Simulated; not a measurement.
Input:

Input:
```yaml
crystal:
  periodic: [false, false, false]
  atoms:
    - {symbol: Si, position_ang: [-0.24675166, -0.31480560, 0.45207189]}
    - {symbol: H, position_ang: [-0.98134586, -1.21116338, -0.55911929]}
    - {symbol: F, position_ang: [0.49287435, 0.62427130, -0.64109857]}
basis:
  gaussian:
    orbitals: 6-31G*
hamiltonian:
  xc: {name: PBE0}
```

Which total energy does the run end on?

-389.68286 Eh (PBE0/6-31G*).
